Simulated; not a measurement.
Reactions of C3H7GeN, SMILES `C[CH]([GeH3])C#N`.

Gas-phase electronic energies from the program, PBE0-D4/def2-TZVP geometries. CCSD(T)/CBS adds triple-zeta CCSD(T) − MP2 to the extrapolated MP2 energy (def2 sets, frozen cores). This one scheme is used for every species, atoms too. Functionals use def2-TZVPP. No spin–orbit coupling; open shells (•) take unrestricted orbitals. Spin–orbit coupling would lower the free atoms: a little for C; clearly for Ge. Bonds to Ge are less sure, by a few kJ/mol each and by 10 to 20 or more in all where they break to atoms, as the def2 sets lack core-valence functions. Scalar relativity is left out up to krypton. Each species was taken in one conformer, which may not be the lowest.

| reaction | B2PLYP (kJ/mol) | HF/CBS(def2) (kJ/mol) | CCSD(T)/CBS(def2) (kJ/mol) |
| --- | --- | --- | --- |
| `C[CH]([GeH3])C#N` + `C#C[SiH2]O` → `O[SiH2]C#[C][GeH3]` + `CCC#N` | -40 | -50 | -33 |
| `C[CH]([GeH3])C#N` + `[GeH3][SiH2][GeH2][GeH3]` → `[GeH3][GeH2][SiH2][GeH2][GeH3]` + `CCC#N` | -56 | -53 | -57 |
| `C[CH]([GeH3])C#N` + `N[SiH2]S` → `N[SiH2][S][GeH3]` + `CCC#N` | -70 | -80 | -68 |
| `C[CH]([GeH3])C#N` + `O[SiH2]S` → `O[SiH2][S][GeH3]` + `CCC#N` | -65 | -75 | -63 |
| `C[CH]([GeH3])C#N` → `CCC#N` + `[GeH2]` | 140 | 112 | 155 |
| `C[CH]([GeH3])C#N` → 3 C• + Ge• + 7 H• + N• | 4516 | 3278 | 4556 |
| `C[CH]([GeH3])C#N` + H₂ → `CCC#N` + GeH₄ | -45 | -71 | -34 |
| `C[CH]([GeH3])C#N` + `C#CC#N` → `N#CC#CC#N` + `C[CH2][GeH3]` | 8 | 37 | 23 |
| `C[CH]([GeH3])C#N` + `[Cl][GeH]([Cl])[Cl]` → `N#[C][Ge]([Cl])([Cl])[Cl]` + `C[CH2][GeH3]` | 0 | 6 | 0 |
| `C[CH]([GeH3])C#N` + H₂ → `C[CH2][GeH3]` + `C#N` | -24 | -38 | -23 |

Largest T1 diagnostic: 0.015, for `N#CC#CC#N`.

Wall-clock times of runs on species here (2 to 17 atoms): PBE0-D4/def2-TZVPP single point (19 runs), 0.05 to 11 s each on 2 to 6 threads, plus one NVIDIA H100 GPU for 2 of the runs; PBE0-D4/def2-TZVP vibrational analysis (16 runs), 0.15 s to 6.4 min each on 2 to 4 threads, plus one NVIDIA H100 GPU for one of the runs. They ran on various AMD EPYC, Arm Neoverse and Intel Xeon processors (where recorded). Some hosts and some GPUs were shared, so the times are rough. The program was a development build.
